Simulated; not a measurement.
Values are calculated unless marked as measured or tabulated.
Problem. The rutherfordium ion Rf3+, [Rn] 5f14 7s1. Level of theory: non-relativistic Kohn-Sham, PBE, spin-polarised, spherical densities, point nucleus (a radial shooting solver on a logarithmic mesh with Libxc functionals). Every spin shell is full or empty, so the densities are truly spherical. Functionals are evaluated on that one density, not self-consistently. Rank these exchange functionals by their error against the exact value of the orbitals, and give that value: LDA, B88, revPBE, RPBE, OPTX, AM05, SOGGA, APBE, TPSS, revTPSS, SCAN, MS2.

Solution. Exact: -527.299 hartree. From best to worst, with 100 (|E| - |E exact|)/|E exact| (equal figures are ties): SCAN 0.00, B88 +0.07, APBE +0.21, RPBE -0.21, revPBE -0.24, TPSS -0.47, MS2 -0.66, revTPSS -0.86, SOGGA -1.60, OPTX +2.22, AM05 -3.20, LDA -3.35.

Cost: the calculation behind this took 0.67 s (wall time) on one thread (processor not recorded).
